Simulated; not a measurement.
# Molecular dynamics: K2OsCl4O

The input file (plane waves):

```yaml
crystal:
  lattice:
    - [-3.410161, 3.469245, 4.464848]
    - [3.481825, -3.356348, 4.43191]
    - [3.480877, 3.427063, -4.374667]
  atoms:
    - { symbol: K, position: [0.732175, 0.199741, 0.443098] }
    - { symbol: K, position: [0.263334, 0.708147, 0.503342] }
    - { symbol: Os, position: [0.970223, 0.020396, 0.992684] }
    - { symbol: O, position: [0.193563, 0.173075, 0.002076] }
    - { symbol: Cl, position: [0.212135, 0.224223, 0.479916] }
    - { symbol: Cl, position: [0.272761, 0.781912, 0.015993] }
    - { symbol: Cl, position: [0.778996, 0.760741, 0.533803] }
    - { symbol: Cl, position: [0.762369, 0.223905, 0.97295] }
kpoints:
  mp_grid: { grid: [3, 3, 3] }
magnetization:
  spin_polarized: false
scf:
  occupations: { method: fermi_dirac, width: 0.05 }
hamiltonian:
  pseudopotentials: { kind: paw }
  xc: pbe
basis:
  ecutwfc: 420
md:
  timestep: 3.0
  n_steps: 20
  ensemble: nve
  temperature: 300.0
  initial_velocities: maxwell_boltzmann
  seed: 469949
```

Run with:

```bash
dft run input.yaml --threads 2 --pin off --max-ram 2560MiB --backend cpu --events-out ev --progress --plain --runs-dir out
```

Output (shortened):

```
SCF iter   1: F=—  HF=-19349.383831 eV  Δρ=6.55e-3  dr2=5.54e-2  defer=13
SCF iter   2: F=—  HF=-19349.389463 eV  Δρ=9.79e-3  dr2=9.61e-2  defer=31
SCF iter   3: F=—  HF=-19349.383995 eV  Δρ=7.15e-3  dr2=5.22e-2  defer=31
SCF iter   4: F=—  HF=-19349.378090 eV  Δρ=2.04e-3  dr2=1.01e-2  defer=31
SCF iter   5: F=—  HF=-19349.377183 eV  Δρ=1.34e-3  dr2=5.76e-3  defer=31
[… 9 lines left out …]
SCF iter  15: F=—  HF=-19349.376000 eV  Δρ=2.17e-5  dr2=7.28e-7  defer=31
SCF iter  16: F=—  HF=-19349.376001 eV  Δρ=2.19e-5  dr2=4.40e-7  defer=31
SCF iter  17: F=—  HF=-19349.376001 eV  Δρ=6.14e-6  dr2=5.95e-8  defer=31
SCF iter  18: F=—  HF=-19349.376001 eV  Δρ=2.61e-6  dr2=1.52e-8  defer=31
SCF iter  19: F=-19349.376001 eV  HF=-19349.376001 eV  Δρ=9.85e-7  dr2=3.89e-9
md step     0: t =     0.00 fs  T =   300.0 K  F+E_penalty+E_count = -19349.376001 eV  E_kin = 0.271446 eV  conserved = -19349.104555 eV  (19 SCF iters)
md step     1: t =     3.00 fs  T =   506.8 K  F+E_penalty+E_count = -19349.574104 eV  E_kin = 0.458568 eV  conserved = -19349.115536 eV  (17 SCF iters)
md step     2: t =     6.00 fs  T =   905.8 K  F+E_penalty+E_count = -19349.948594 eV  E_kin = 0.819609 eV  conserved = -19349.128984 eV  (16 SCF iters)
md step     3: t =     9.00 fs  T =  1276.3 K  F+E_penalty+E_count = -19350.288398 eV  E_kin = 1.154815 eV  conserved = -19349.133582 eV  (19 SCF iters)
md step     4: t =    12.00 fs  T =  1513.6 K  F+E_penalty+E_count = -19350.500727 eV  E_kin = 1.369509 eV  conserved = -19349.131219 eV  (19 SCF iters)
[… 11 lines left out …]
md step    16: t =    48.00 fs  T =  1702.1 K  F+E_penalty+E_count = -19350.667708 eV  E_kin = 1.540094 eV  conserved = -19349.127613 eV  (15 SCF iters)
md step    17: t =    51.00 fs  T =  1615.1 K  F+E_penalty+E_count = -19350.585653 eV  E_kin = 1.461370 eV  conserved = -19349.124283 eV  (14 SCF iters)
md step    18: t =    54.00 fs  T =  1480.8 K  F+E_penalty+E_count = -19350.460106 eV  E_kin = 1.339835 eV  conserved = -19349.120271 eV  (13 SCF iters)
md step    19: t =    57.00 fs  T =  1365.0 K  F+E_penalty+E_count = -19350.352656 eV  E_kin = 1.235080 eV  conserved = -19349.117576 eV  (14 SCF iters)
md step    20: t =    60.00 fs  T =  1314.9 K  F+E_penalty+E_count = -19350.306354 eV  E_kin = 1.189728 eV  conserved = -19349.116626 eV  (17 SCF iters)
SCF 21 converged in 17 iterations: F = -19350.306354 eV  dr2 = 2.78e-9
SCF converged after 17 iterations
Free energy (F): -19350.306354 eV
Harris-Foulkes:  -19350.306354 eV  (|F-HF|=9.24e-10)
Internal energy: -19350.209620 eV  (E = F + TS)
E sigma→0 (E₀):  -19350.257987 eV
Entropy (-TS):   -0.096734 eV (-12.092 meV/atom)
Fermi energy:    4.267977 eV
--- Per-component energies (eV) ---
  E_band       = -713.173194
  E_kinetic    = 1885.519809
  E_local      = -5219.952316  (includes V_loc(G=0)·N_el)
  E_nonlocal   = 185.901093
  E_hartree    = 1957.614157
  E_xc         = -1035.780150
  E_vxc        = -1190.944285  (∫ρ·V_xc dr)
  E_paw        = -13369.482222  (= ΣΔE_a)
  E_vpaw       = -288.926856  (= ΣTr[D̂ρ^β])
[… 7 lines left out …]
  atom   2  K      0.264360    -0.184199    -0.160476
  atom   3  Os     1.386325    -3.232272     4.508407
  atom   4  O     -0.498207     0.436365    -3.327696
  atom   5  Cl     0.039930     0.200103    -0.422081
  atom   6  Cl    -1.031877     0.993428    -0.302995
  atom   7  Cl     0.575246     0.887827    -0.070810
  atom   8  Cl    -0.775230     1.012981     0.072525
  max |Σ_I F_I| component: 1.04e-5 eV/Å
--- MD trajectory: 20 steps, t = 0.0 → 60.0 fs ---
  final state: T = 1314.9 K   F+E_penalty+E_count = -19350.306354 eV   E_kin = 1.189728 eV
  conserved energy: peak-to-peak 2.903e-2 eV (3.628e-3 eV/atom) over 60.0 fs
```

Step by step:

```tsv
t (fs)	ΔF (eV)	E_kin (eV)	T (K)	Δconserved (meV)	SCF
0.0	0.000	0.271	300	0.0	19
3.0	-0.198	0.459	507	-11.0	17
6.0	-0.573	0.820	906	-24.4	16
9.0	-0.912	1.155	1276	-29.0	19
12.0	-1.125	1.370	1514	-26.7	19
15.0	-1.225	1.474	1629	-22.2	17
18.0	-1.267	1.520	1679	-18.4	14
21.0	-1.300	1.555	1718	-16.3	10
24.0	-1.349	1.604	1773	-16.5	11
27.0	-1.408	1.661	1835	-18.9	13
30.0	-1.437	1.686	1864	-22.1	19
33.0	-1.390	1.639	1812	-22.0	14
36.0	-1.276	1.532	1693	-15.2	15
39.0	-1.192	1.454	1607	-9.7	16
42.0	-1.215	1.472	1627	-14.1	17
45.0	-1.284	1.534	1695	-21.6	16
48.0	-1.292	1.540	1702	-23.1	15
51.0	-1.210	1.461	1615	-19.7	14
54.0	-1.084	1.340	1481	-15.7	13
57.0	-0.977	1.235	1365	-13.0	14
60.0	-0.930	1.190	1315	-12.1	17
```

Starting velocities (Å/ps):

```xyz
8
Lattice="-3.410 3.469 4.465 3.482 -3.356 4.432 3.481 3.427 -4.375" Properties=species:S:1:pos:R:3:velocities:R:3 pbc="T T T" t=0
K    -0.259    3.388    2.216    1.216   -1.147    3.585
K     3.320    0.262    2.112   -2.527    3.329    1.159
Os    0.218    6.699    0.080    0.452   -0.114   -1.165
O    -0.050    0.098    1.622   -3.809   -3.591    1.106
Cl    1.728    1.628   -0.159   -0.714    2.221    1.783
Cl    1.848   -1.623    4.613   -1.167   -2.126   -6.195
Cl    1.850    1.979    4.514    2.451    1.137    5.115
Cl    1.567    5.228    0.140    0.167   -1.403   -0.185
```

Frame at 9.0 fs, forces in eV/Å:

```xyz
8
Lattice="-3.410 3.469 4.465 3.482 -3.356 4.432 3.481 3.427 -4.375" Properties=species:S:1:pos:R:3:forces:R:3 pbc="T T T" t=9.0
K    -0.244    3.378    2.248    0.402   -0.039   -0.057
K     3.297    0.289    2.124    0.045   -0.283    0.161
Os    0.211    6.712    0.066   -3.454    5.136    2.590
O    -0.083    0.077    1.723    0.614   -0.149   -0.209
Cl    1.722    1.644   -0.146   -0.029   -0.444   -0.385
Cl    1.836   -1.642    4.547    0.113   -0.157   -0.894
Cl    1.867    1.978    4.554   -0.545   -0.990   -0.679
Cl    1.625    5.153    0.132    2.854   -3.074   -0.525
```

Frame at 21.0 fs, forces in eV/Å:

```xyz
8
Lattice="-3.410 3.469 4.465 3.482 -3.356 4.432 3.481 3.427 -4.375" Properties=species:S:1:pos:R:3:forces:R:3 pbc="T T T" t=21.0
K    -0.211    3.363    2.289    0.347   -0.063   -0.118
K     3.269    0.317    2.145    0.065   -0.320    0.123
Os    0.182    6.760    0.065   -0.850    1.610    5.021
O    -0.079    0.041    1.837    0.867   -0.339   -2.978
Cl    1.713    1.650   -0.144   -0.225   -0.533   -0.423
Cl    1.824   -1.674    4.429    0.618   -0.569   -0.607
Cl    1.871    1.945    4.582   -0.274   -0.594   -0.694
Cl    1.790    4.960    0.104   -0.548    0.807   -0.325
```

Frame at 30.0 fs, forces in eV/Å:

```xyz
8
Lattice="-3.410 3.469 4.465 3.482 -3.356 4.432 3.481 3.427 -4.375" Properties=species:S:1:pos:R:3:forces:R:3 pbc="T T T" t=30.0
K    -0.178    3.350    2.317    0.298   -0.064   -0.152
K     3.249    0.330    2.164    0.107   -0.319    0.081
Os    0.155    6.804    0.087   -0.310    0.272    2.012
O    -0.029   -0.005    1.773    0.556   -0.092   -0.487
Cl    1.701    1.641   -0.152   -0.187   -0.416   -0.405
Cl    1.831   -1.711    4.324    0.694   -0.612   -0.343
Cl    1.867    1.904    4.586   -0.065   -0.263   -0.604
Cl    1.908    4.827    0.075   -1.092    1.494   -0.101
```

Frame at 39.0 fs, forces in eV/Å:

```xyz
8
Lattice="-3.410 3.469 4.465 3.482 -3.356 4.432 3.481 3.427 -4.375" Properties=species:S:1:pos:R:3:forces:R:3 pbc="T T T" t=39.0
K    -0.140    3.336    2.342    0.226   -0.070   -0.175
K     3.232    0.337    2.185    0.172   -0.285    0.036
Os    0.127    6.851    0.116   -0.541   -0.164   -3.190
O     0.049   -0.057    1.700    0.535   -0.287    4.304
Cl    1.686    1.624   -0.170   -0.072   -0.207   -0.400
Cl    1.852   -1.761    4.211    0.486   -0.406   -0.217
Cl    1.861    1.857    4.577    0.137    0.067   -0.445
Cl    2.003    4.725    0.043   -0.943    1.351    0.087
```

Frame at 51.0 fs, forces in eV/Å:

```xyz
8
Lattice="-3.410 3.469 4.465 3.482 -3.356 4.432 3.481 3.427 -4.375" Properties=species:S:1:pos:R:3:forces:R:3 pbc="T T T" t=51.0
K    -0.081    3.315    2.370    0.132   -0.087   -0.237
K     3.214    0.338    2.213    0.213   -0.236   -0.064
Os    0.086    6.910    0.142    0.270   -1.927    2.839
O     0.192   -0.146    1.832    0.109    0.019   -1.782
Cl    1.662    1.593   -0.207   -0.016    0.026   -0.430
Cl    1.894   -1.840    4.054   -0.337    0.366   -0.172
Cl    1.859    1.799    4.550    0.489    0.637   -0.247
Cl    2.097    4.636    0.003   -0.860    1.202    0.093
```

Frame at 60.0 fs, forces in eV/Å:

```xyz
8
Lattice="-3.410 3.469 4.465 3.482 -3.356 4.432 3.481 3.427 -4.375" Properties=species:S:1:pos:R:3:forces:R:3 pbc="T T T" t=60.0
K    -0.034    3.297    2.385    0.039   -0.114   -0.297
K     3.205    0.332    2.232    0.264   -0.184   -0.160
Os    0.056    6.947    0.171    1.386   -3.232    4.508
O     0.310   -0.215    1.881   -0.498    0.436   -3.328
Cl    1.644    1.571   -0.247    0.040    0.200   -0.422
Cl    1.918   -1.891    3.931   -1.032    0.993   -0.303
Cl    1.870    1.770    4.523    0.575    0.888   -0.071
Cl    2.146    4.599   -0.024   -0.775    1.013    0.073
```

Over 60 fs the atoms moved 0.48 Å in the root mean square, Cl8 the most (0.87 Å); the mean temperature of the second half was 1616 K. The start isn't relaxed, so free energy turns into heat.

Caveats: no moments, though an odd count or open d shells may carry them; the k mesh is coarse if the cell is a metal; a short run, far from equilibrium.

It ran for 83 s of wall time on 2 CPU thread(s) of a shared host, from atoms.
